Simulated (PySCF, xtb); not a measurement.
C₂H₇O₂, SMILES OCC[OH2+], charge +1.

GFN2-xTB in xtb at its own geometry gives an orbital gap of 9.30 eV.

Geometry optimised at PBE0-D3(BJ)/def2-SVP. The isomer is the one that the SMILES or the coordinates give; other isomers of the formula were not compared. Other conformers were not sampled.

### Question
What does PBE/def2-TZVP (PySCF) give? (The exact figures need the calculation; the answer reports its results.)

### Answer
gap 6.83 eV (levels -12.86 and -6.04 eV).
